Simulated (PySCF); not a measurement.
## C(GeH3)4: computed shieldings and shifts

C(GeH3)4, CH12Ge4.

Geometry:
```tsv
atom	x (Å)	y (Å)	z (Å)
C1	-0.002	-0.001	0.002
Ge2	0.625	1.296	-1.339
Ge3	-0.023	-1.805	-0.783
Ge4	1.209	0.024	1.553
Ge5	-1.819	0.485	0.582
H6	-0.318	1.282	-2.558
H7	2.050	0.925	-1.795
H8	0.640	2.711	-0.726
H9	-0.962	-1.831	-2.005
H10	-0.524	-2.821	0.262
H11	1.400	-2.194	-1.231
H12	2.633	-0.366	1.109
H13	0.719	-0.983	2.613
H14	1.242	1.437	2.168
H15	-1.804	1.892	1.212
H16	-2.772	0.481	-0.630
H17	-2.322	-0.533	1.625
```

GIAO calculations in PySCF 2.14 on the PBE0-D3(BJ)/def2-SVP structure: isolated species, non-relativistic, equivalent atoms averaged; basis pcSseg-1 (pcSseg-2 on Ge).

(1) Give the isotropic shieldings (ppm) with B3LYP, PBE, PBE0.

(2) And the chemical shifts, against references computed in the same way?

(3) Which part of the shielding of Ge2/Ge3/Ge4/Ge5 depends on the functional?

(4) What couplings does PBE/pcJ-1 (pcSseg-1 on Ge) (without the spin–dipole term) give?

Results:

(1) 
```csv
atoms,environment,B3LYP,PBE,PBE0
Ge2/Ge3/Ge4/Ge5,"germanium bonded to C, 3 H",1466,1450,1504
C1,carbon bonded to 4 Ge,201.0,199.3,211.2
H6/H7/H8/H9/H10/H11/H12/H13/H14/H15/H16/H17,hydrogen on a germanium bonded to C,27.20,26.84,27.02
HOMO–LUMO gap (eV),–,7.88,6.33,8.25
```

(2) 
| atoms | nucleus, reference | B3LYP | PBE | PBE0 |
| --- | --- | --- | --- | --- |
| C1 | 13C, TMS | -21.8 | -19.2 | -26.8 |
| H6/H7/H8/H9/H10/H11/H12/H13/H14/H15/H16/H17 | 1H, TMS | 4.18 | 4.36 | 4.24 |

(3) Diamagnetic: B3LYP 2757, PBE 2758, PBE0 2758 ppm; paramagnetic: B3LYP -1291, PBE -1308, PBE0 -1254 ppm. The diamagnetic part, set mainly by inner electrons, hardly moves; the paramagnetic part goes with low-lying magnetically allowed excitations and carries the spread.

(4) 2J(H6,H7) = 8.4, 2J(C1,H6) = 6.7 Hz (averaged over equivalent pairs; isotopes 1H, 13C).

Relativistic effects, spin–orbit coupling among them, are left out; they matter for Ge and for the light atoms bonded to it.

Wall time of the runs with 17 atoms in the input: PBE/pcJ-1 Ge:pcSseg-1 indirect spin-spin coupling, 4.1 min; B3LYP/pcSseg-1 Ge:pcSseg-2 NMR shielding, 5.1 min; PBE0/pcSseg-1 Ge:pcSseg-2 NMR shielding, 6.4 min; PBE/pcSseg-1 Ge:pcSseg-2 NMR shielding, 6.4 min. They ran on one thread of Intel Xeon at 2.5 GHz. Each time covers all that its run computed. The hosts were shared, so the times are rough.
